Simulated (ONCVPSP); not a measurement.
**Configuration tests for Er (Z = 68) (ONCV)**

```json
{
  "Element": "erbium",
  "Generator": "ONCVPSP 4.0.1",
  "Type": "optimised norm-conserving Vanderbilt (ONCV)",
  "Functional": "BLYP",
  "Relativity": "scalar-relativistic",
  "Frozen core": "[Kr] 4d10 4f11",
  "Valence charge": "11",
  "Reference configuration": "5s2 5p6 5d1 6s2",
  "Partial waves": "5s+6s: rc 2.20 bohr, ncon 3, nbas 6, qcut 6.9 1/bohr, 2 projectors; 5p: rc 1.65 bohr, ncon 4, nbas 7, qcut 5.6 1/bohr, 2 projectors, debl 2.4 Ha; 5d: rc 1.65 bohr, ncon 3, nbas 6, qcut 5.9 1/bohr, local",
  "Local potential": "the d channel",
  "Core correction": "Teter function, fcfact 1.75, rcfact 1.3"
}
```

Energies are relative to the spin-unpolarised reference configuration 5s2 5p6 5d1 6s2; without spin polarisation the order of configurations can differ from experiment. Not all tests gave a result: 1 of 4 tests not solved or not reliable.

| valence configuration | charge | ΔE all-electron (eV) | error AE − PS (meV) |
| --- | --- | --- | --- |
| 5s2 5p6 5d1 6s1 | +1 | 6.978 | +1.5 |
| 5s2 5p6 5d1 6s0 | +2 | 19.858 | +13 |
| 5s2 5p5 5d1 6s2 | +1 | 34.798 | -213 |

Levels in the configuration 5s2 5p6 5d1 6s0:

| level | all-electron (eV) | pseudo (eV) |
| --- | --- | --- |
| 5s | -70.230 | -70.403 |
| 5p | -43.901 | -44.004 |
| 5d | -15.167 | -15.177 |

Run time: the ONCVPSP run behind this took 4.2 s on one thread (processor not recorded).
